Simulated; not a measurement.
Relaxed structures of CH$_{5}$BOSi, singlet (PBE0-D4/def2-TZVP; forces vanish, vibrations not checked; lower isomers may exist, and structures with a doubtful reference or unclear bonds are left out; Å). Basis: def2-TZVPP; cores frozen in the correlated methods.

**Question.** Rank them by CCSD(T) energy, lowest first, and give each one's height above the lowest. Links in brackets join atoms within 1.22 times the sum of their covalent radii (1.1 for two metals). (To be estimated.)
A.
CH₅BOSi ([OH][B]1[CH2][SiH2]1)
```
9
angstrom
B -0.4728 0.2340 -0.6454
O -1.0799 0.9245 -1.6178
C 0.8952 0.1534 0.0764
Si -0.4920 -0.8188 0.9895
H -0.4802 1.5111 -2.0934
H 1.5980 -0.5719 -0.3429
H 1.4158 1.0338 0.4516
H -0.2345 -2.2765 1.0740
H -1.0105 -0.2664 2.2658
```
B.
CH₅BOSi ([OH][BH][CH][SiH2])
```
9
angstrom
B 0.1204 0.5764 -1.0282
O 1.0232 0.9901 -1.9655
C 0.5173 -0.4842 -0.0073
Si -0.6415 -0.9760 1.1460
H -0.9856 1.0628 -1.0256
H 1.5132 -0.9196 -0.0113
H 0.6650 1.6577 -2.5535
H -0.4085 -1.9931 2.1978
H -2.0040 -0.4036 1.1778
```
C.
CH₅BOSi ([BH]1[O][CH2][SiH2]1)
```
9
angstrom
B -0.8511 0.5103 -1.0234
O 0.4699 0.8211 -1.0419
C 1.0612 0.1572 0.1190
Si -0.6242 -0.5913 0.6569
H -1.5928 0.9202 -1.8645
H 1.8381 -0.5291 -0.2227
H 1.5143 0.9107 0.7657
H -0.6872 -2.0789 0.6344
H -1.1281 -0.1202 1.9765
```

**Answer.** The calculation gives: B (0.0 kJ/mol), A (46.7 kJ/mol), C (53.5 kJ/mol). Heights count from the lowest.

The T1 diagnostic stays at or below 0.016.

For scale, one of the runs: CCSD(T)/def2-TZVPP, 205 basis functions, launched by `dft run in.yaml --threads 2 --pin off --events-out ev --progress --plain --max-ram 4352MiB`. Time: 71 s of wall clock on 2 CPU threads of an Arm Neoverse V1; the host was shared. Peak host memory: 2.6 GiB.
